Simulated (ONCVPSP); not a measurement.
**Before and after: ONCV potential for Po (Z = 84)**

| Item | Value |
| --- | --- |
| Element | Po (Z = 84) |
| Generator | ONCVPSP 4.0.1 |
| Type | optimised norm-conserving Vanderbilt (ONCV) |
| Functional | PBE |
| Relativity | fully relativistic |
| Frozen core | [Xe] 4f14 |
| Valence charge | 16 |
| Reference configuration | 5d10 6s2 6p4 |
| Partial waves | 6s: rc 1.90 bohr, ncon 4, nbas 8, qcut 3.3 1/bohr, local; 6p: rc 2.40 bohr, ncon 3, nbas 6, qcut 3.2 1/bohr, 3 projectors, debl 3.9 Ha; 5d: rc 1.90 bohr, ncon 4, nbas 8, qcut 8.9 1/bohr, 3 projectors, debl 0.4 Ha |
| Local potential | the s channel |
| Core correction | Teter function, fcfact 3.75, rcfact 1.2 |

Open shells are filled in proportion to 2j + 1.

In the d channel the program set the typed energies aside and used -1.163, 0.250, 0.650 Ha (j = l + 1/2; the other j can differ).

All-electron outer shells of the reference configuration (PBE, scalar-relativistic, ld1.x):

```tsv
shell	level (eV)	outermost node (bohr)	outermost maximum (bohr)
5s	-171.91	0.43	0.76
5p	-106.19	0.47	0.83
5d	-33.23	0.50	0.99
6s	-16.91	0.96	1.79
6p	-5.62	1.11	2.30
```

Change: core correction Teter function, fcfact 3.75, rcfact 2.

Cutoffs: the cutoffs (Ha) at which the residual kinetic energy of the hardest occupied pseudo-wave falls to 1 and 0.1 mHa per electron; they do not see the model core or the augmentation charge, which bear on the density cutoff. Errors are all-electron minus pseudo energies relative to the spin-unpolarised reference configuration.

Problem. How do hardness, ghosts and transferability respond?

Solution. The potential gets neither clearly harder nor softer (27 Ha and 46 Ha → 27 Ha and 46 Ha); of the 4 tests that both files solve, the error grows in 4 and shrinks in 0 by more than 15 % and 0.3 meV (median size 5.3 → 126.3 meV); neither file shows a bound ghost. A model core, the more so a compact one, raises the density cutoff, which this test does not measure.

| quantity | base | changed |
| --- | --- | --- |
| cutoff, loose | 27 Ha | 27 Ha |
| cutoff, tight | 46 Ha | 46 Ha |
| bound ghosts | none | none |
| GHOST(+) flags under 300 eV | none | none |
| error for 5d10 6s2 6p3, meV [ΔE 9.39 eV] | +0.3 | -13 |
| error for 5d10 6s2 6p2, meV [ΔE 26.58 eV] | -1.8 | -94 |
| error for 5d10 6s2 6p1, meV [ΔE 52.33 eV] | -8.8 | -346 |
| error for 5d9 6s2 6p5, meV [ΔE 28.95 eV] | -101 | -158 |
| s: phases at 1.93 bohr within 0.05 rad from the reference energy up to (Ha; the scan ends near 5) | 2.0 | 2.0 |
| p3/2: phases at 2.43 bohr within 0.05 rad from the reference energy up to (Ha; the scan ends near 5) | to the end of the scan | to the end of the scan |
| p1/2: phases at 2.43 bohr within 0.05 rad from the reference energy up to (Ha; the scan ends near 5) | to the end of the scan | to the end of the scan |
| d5/2: phases at 1.93 bohr within 0.05 rad from the reference energy up to (Ha; the scan ends near 5) | to the end of the scan | to the end of the scan |
| d3/2: phases at 1.93 bohr within 0.05 rad from the reference energy up to (Ha; the scan ends near 5) | to the end of the scan | to the end of the scan |
| rms error of d²Exc/dni dnj with the model core, mHa | 4.81 | 1.28 |

The phases are scanned on a grid, which can step over a narrow ghost, so a range of agreement may be shorter than given.

Cost: of two timed runs behind this, the shorter took 9.6 s of wall time and the longer 9.7 s, on one thread (processor not recorded).
